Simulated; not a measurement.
Reactions of AlClFGeH$_{3}$ (`[F][Al]([Cl])[GeH3]`).

Computed with an electronic-structure code on PBE0-D4/def2-TZVP structures; ΔE is electronic, products minus reactants. CCSD(T)/CBS adds triple-zeta CCSD(T) − MP2 to the extrapolated MP2 energy (def2 sets, frozen cores). This one scheme is used for every species. Functionals use def2-TZVPP. Elements past krypton have def2 core potentials. For Br, Ga, Ge, In, Se outer-core shells are correlated without core-valence functions, which leaves a few kJ/mol of doubt a bond. Scalar relativity is left out up to krypton. Each species was taken in one conformer, which may not be the lowest.

```tsv
reaction	PBE0-D4 (kJ/mol)	HF/CBS(def2) (kJ/mol)	B2PLYP (kJ/mol)
`[F][Al]([Cl])[GeH3]` + `CS[SiH](F)S` → `C[S][Al]([F])[Cl]` + `F[SiH](S)[GeH3]`	-15	-21	-18
`[F][Al]([Cl])[GeH3]` + `N=C=O` → `O=C=[N][Al]([F])[Cl]` + GeH₄	-93	-132	-108
`[F][Al]([Cl])[GeH3]` + `C[SeH]` → `C[Se][Al]([F])[Cl]` + GeH₄	-77	-86	-80
`[F][Al]([Cl])[GeH3]` + `O[SiH]1CN1` → `[OH][Al]([F])[Cl]` + `[GeH3][SiH]1CN1`	-12	-1	-12
`[F][Al]([Cl])[GeH3]` + `NCS[SiH3]` → `NC[S][GeH3]` + `[F][Al]([SiH3])[Cl]`	19	22	22
`[F][Al]([Cl])[GeH3]` + Br₂ → `[F][Al]([Cl])[Br]` + `[GeH3][Br]`	-280	-320	-290
`[F][Al]([Cl])[GeH3]` + `[CH3][In]([NH2])[Br]` → `[CH3][In]([NH2])[GeH3]` + `[F][Al]([Cl])[Br]`	-21	-17	-24
`[F][Al]([Cl])[GeH3]` + `N[SiH2]F` → `[F][AlH][GeH3]` + `N[SiH](F)Cl`	61	67	66
`[F][Al]([Cl])[GeH3]` + `CC(C)[O][GaH][OH]` → `[OH][GaH][GeH3]` + `CC(C)[O][Al]([F])[Cl]`	-73	-81	-77
`[F][Al]([Cl])[GeH3]` + `C[O][GeH2][OH]` → `C[O][Al]([F])[Cl]` + `[OH][GeH2][GeH3]`	-81	-85	-86
```

Give the CCSD(T)/CBS values in the same order. (Best estimate.)

The calculation gave: -17, -103, -83, -13, 22, -291, -26, 65, -73, -83 kJ/mol.

Largest T1 diagnostic: 0.018, for `N=C=O`.

Wall times of runs on species here (2 to 15 atoms): PBE0-D4/def2-TZVPP single point (29 runs), 0.7 to 15 s each on 2 to 4 threads, plus one NVIDIA H100 GPU for 3 of the runs; PBE0-D4/def2-TZVP vibrational analysis (25 runs), 4.8 s to 2.8 min each on 2 to 4 threads, plus one NVIDIA H100 GPU for 2 of the runs. They ran on various AMD EPYC, Arm Neoverse and Intel Xeon processors (where recorded). Some hosts and some GPUs were shared with other jobs. The program was a development build.
